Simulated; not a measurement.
Reactions of AlH6N3, SMILES `[NH2][Al]([NH2])[NH2]`.

Gas-phase electronic energies from the program, PBE0-D4/def2-TZVP geometries. CCSD(T)/CBS is the MP2 limit (def2-TZVPP, def2-QZVPP) plus CCSD(T) − MP2 in def2-TZVPP, frozen cores. This one scheme is used for every species, atoms too. Functionals use def2-TZVPP. No spin–orbit coupling; open shells (•) take unrestricted orbitals. Spin–orbit coupling would lower the free atoms: a little for Al. Elements past krypton have def2 core potentials. Bonds to Br, In, Se are less sure, by a few kJ/mol each and by 10 to 20 or more in all where they break to atoms, as the def2 sets lack core-valence functions. Scalar relativity is left out up to krypton. Each species was taken in one conformer, which may not be the lowest.

```csv
reaction,B2PLYP (kJ/mol)
`[NH2][Al]([NH2])[NH2]` + H–F → `[NH2][Al]([NH2])[F]` + NH₃,-114
`[NH2][Al]([NH2])[NH2]` + `[OH][In]([Cl])[Br]` → `[NH2][Al]([NH2])[Cl]` + `[NH2][In]([OH])[Br]`,9
`[NH2][Al]([NH2])[NH2]` → Al• + 6 H• + 3 N•,3439
`[NH2][Al]([NH2])[NH2]` + `N=C(O)[SiH2][SeH]` → `N=[C](O)[Al]([NH2])[NH2]` + `N[SiH2][SeH]`,7
```

(1) Give the CCSD(T)/CBS values in the same order. (An estimate is asked.)

Largest T1 diagnostic: 0.018, for Al•.

## Answers

(1) Computed: -107, 7, 3479, 10 kJ/mol.

Wall times of runs on species here (2 to 12 atoms): PBE0-D4/def2-TZVPP single point (10 runs), 0.15 to 4.3 s each on 2 to 4 threads; PBE0-D4/def2-TZVP vibrational analysis (9 runs), 1.2 s to 3.6 min each on 2 to 4 threads, plus one NVIDIA H100 GPU for one of the runs. They ran on AMD EPYC 7R13 or Arm Neoverse V1 (where recorded). Some hosts and some GPUs were shared, and the program was a development build.
